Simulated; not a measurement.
Reactions of `CCCCCCS`.

Gas-phase electronic energies from the program, PBE0-D4/def2-TZVP geometries. CCSD(T)/CBS is the MP2 limit (def2-TZVPP, def2-QZVPP) plus CCSD(T) − MP2 in def2-TZVPP, frozen cores. This one scheme is used for every species. DFT in def2-TZVPP. Each species was taken in one conformer, which may not be the lowest.

```tsv
reaction	CCSD(T)/CBS(def2) (kJ/mol)
`CCCCCCS` + `CC(C)(C)O` → `CCCCOC(C)(C)C` + `CCS`	?
`CCCCCCS` → `CC(C)C(C)(C)S`	?
`CCCCCCS` → `CCCCCSC`	?
`CCCCCCS` + `CBCO` → `CBCOC` + `CCCCCS`	35
`CCCCCCS` + `C#CO` → `C#COCC` + `CCCCS`	24
`CCCCCCS` + CH₃NH₂ → `CCCCNC` + `CCS`	21
`CCCCCCS` + H₂S → `SCCCS` + `CCC`	9
`CCCCCCS` + `CCCN` → `CCCNCCC` + `CCCS`	21
`CCCCCCS` + `BN` → `BNCS` + `CCCCC`	31
`CCCCCCS` + `C#CCO` → `C#CCOCC` + `CCCCS`	26
```

(1) Fill in the missing values. (Estimate.)

Largest T1 diagnostic: 0.013, for `C#CO`.

## Answers

(1) The calculation gave: `CCCCCCS` + `CC(C)(C)O` → `CCCCOC(C)(C)C` + `CCS`: +36.5 kJ/mol; `CCCCCCS` → `CC(C)C(C)(C)S`: -15.8 kJ/mol; `CCCCCCS` → `CCCCCSC`: +4.2 kJ/mol.

Wall times of runs on species here: PBE0-D4/def2-TZVP vibrational analysis (15 runs), 2.9 s to 4.7 min each. They ran on 2 to 4 threads of various Arm Neoverse and Intel Xeon processors (where recorded). Some shared hosts; development build.
